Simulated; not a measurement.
Coupled-cluster diagnostics for the cluster Si3Sn⁻.

Geometry of the doublet (r2SCAN-D4/def2-SVPD):

```xyz
4

Si   -0.283   -0.224    2.081
Si   -1.532    1.170    0.807
Si    1.516   -0.760   -2.456
Sn    0.298   -0.186   -0.432
```

In the def2 sets Sn takes a core potential; there is no spin–orbit coupling. Correlated methods freeze 19 core orbitals; core or outer-core shells of Sn are correlated, in sets that lack core-valence functions. In CCSD on the charge -1 doublet the largest single amplitude is 0.19, so its Hartree–Fock determinant may place the open shell otherwise than the density functionals do. Another isomer (doublet) lies 1.94 eV lower at PBE0-D4/def2-TZVPD; other spin states weren't run for this one.

Q: Estimate the CCSD(T) correlation energy, the shares of MP2 and (T), T1 and the reference's ⟨S²⟩ for: charge -1, doublet, own geometry in def2-TZVPPD; and the rough time on 4 threads of Arm Neoverse N1 on a shared host.

A: 
```
                           state        basis  correlation (eV)  MP2 share (%)  (T) share (%)     T1  ⟨S²⟩ (pure)  wall time                                          remarks
charge -1, doublet, own geometry  def2-TZVPPD           -18.441           90.6            6.4  0.047  1.64 (0.75)     16 min  large T1 (0.047), spin-contaminated (⟨S²⟩ 1.64)
```
Customary marks for T1 are 0.02 (closed shells), 0.045 (open shells) and about 0.05 (3d metals). T1 exceeds 0.02 in 1 of 1 rows and 0.045 in 1; the higher it lies, the less the single-reference result can be trusted.
